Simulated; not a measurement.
Species: C$_{4}$H$_{8}$O, net charge 0, singlet state. 
Structure (B3LYP-D3(BJ)/def2-TZVP minimum search):
```
C
H 1 1.0995
C 1 1.5109 2 104.88
O 3 1.2031 1 125.47 2 120.13
H 3 1.1127 4 120.29 1 -179.51
C 1 1.5223 2 109.68 3 121.10
H 6 1.0896 1 111.26 2 -60.31
H 6 1.0910 7 108.64 1 -121.80
H 6 1.0910 7 107.43 8 -116.98
C 1 1.5357 2 107.29 3 -115.92
H 10 1.0904 1 110.34 2 -59.88
H 10 1.0919 11 107.93 1 -122.28
H 10 1.0920 11 108.02 12 -116.69
```
Charge 0, spin multiplicity 1.

CCSD(T) with the program in growing basis sets, 30 correlated electrons. Valence correlation only, unless marked. UHF or UKS for open shells. Spin-orbit coupling is left out. No relativistic terms. Costs are ratios of core time to the smallest set, on shared machines of one kind, and rough; they hold the program's checks for lower states.

| basis | functions | cost over smallest | E(corr) (Eh) | electronic atomisation energy (kcal/mol) |
|---|---|---|---|---|
| cc-pVDZ | 110 | 1× | -0.8226 | 1181.0 |
| cc-pVTZ | 262 | 20× | ? | ? |

Task: What does the step to cc-pVTZ buy, and how does its cost grow by formal scaling?

Result: Formally CCSD grows as o²v⁴ and (T) as o³v⁴; with o = 15 and v going from 90 to 242 both grow 52-fold in the last step, while integrals and the mean field grow more slowly. That step adds 174.1 mEh of correlation energy and 56.7 kcal/mol to the atomisation energy. Row: E(corr) (Eh) -0.9967, electronic atomisation energy (kcal/mol) 1237.7.
